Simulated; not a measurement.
`C[N][SiH2]F` radical at its PBE0-D4/def2-TZVP geometry, where that method's forces vanish. The species carries charge 0 and has multiplicity 2.

```xyz
9

C     1.3262   -0.3898    0.3091
N     0.4753    0.3961   -0.5097
Si   -1.2370    0.4361   -0.3344
F    -1.8322    1.4635   -1.3947
H     2.3613   -0.0384    0.2622
H     1.0149   -0.4676    1.3611
H     1.3269   -1.4212   -0.0818
H    -1.6159    0.9197    1.0181
H    -1.8194   -0.8984   -0.6299
```

(1) What forces (eV/Å) does ωB97M-V/def2-TZVPP give on these atoms? (Estimate.)

Results:

(1) Computed: 
```
C1   0.188 -0.146  0.143
N2  -0.096  0.094 -0.088
Si3 -0.082 -0.179  0.203
F4  -0.051  0.084 -0.086
H5  -0.099 -0.037  0.009
H6   0.009  0.019 -0.086
H7  -0.005  0.073  0.024
H8   0.058 -0.063 -0.158
H9   0.078  0.156  0.039
```

Wall times of runs on this molecule (9 atoms): PBE0-D4/def2-TZVPP single point, 4 s; PBE0-D4/def2-TZVP vibrational analysis, 72 s. They ran on 4 threads of Arm Neoverse V2. The hosts were shared, and the program was a development build.
